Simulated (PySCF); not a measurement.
CH6ClNSi3, SMILES C1[Si@@H]([SiH2][SiH2]N=1)Cl.

Geometry: PBE0-D3(BJ)/def2-SVP. The structure was generated by enumeration; whether it is a known compound was not checked.

Two levels are set side by side: TDDFT-PBE/def2-SVPD (PySCF) and TDDFT-PBE0/def2-SVPD (PySCF). Vertical, same geometry. The lowest singlet is HOMO→LUMO 99 % with PBE and HOMO→LUMO 94 % with the other functional; states are paired by order. Differences are taken from unrounded values.

```csv
quantity,TDDFT-PBE0
lowest singlet excitation (eV),3.22
lowest triplet excitation (TDA) (eV),2.59
```

**Question.** What does TDDFT-PBE give, and how far is it from TDDFT-PBE0? (The exact figures need the calculation; the answer reports its results.)

**Answer.** 
```csv
quantity,TDDFT-PBE,TDDFT-PBE minus TDDFT-PBE0
lowest singlet excitation (eV),2.98,-0.24
lowest triplet excitation (TDA) (eV),2.44,-0.15
```

Functionals without exact exchange tend to place singlet excitations lower, as here. Differences between two approximate levels are no errors against the true value.

Rough cost on one machine, each run with all the roots and properties that it gave: TDDFT-PBE0 against TDDFT-PBE about 4 times.
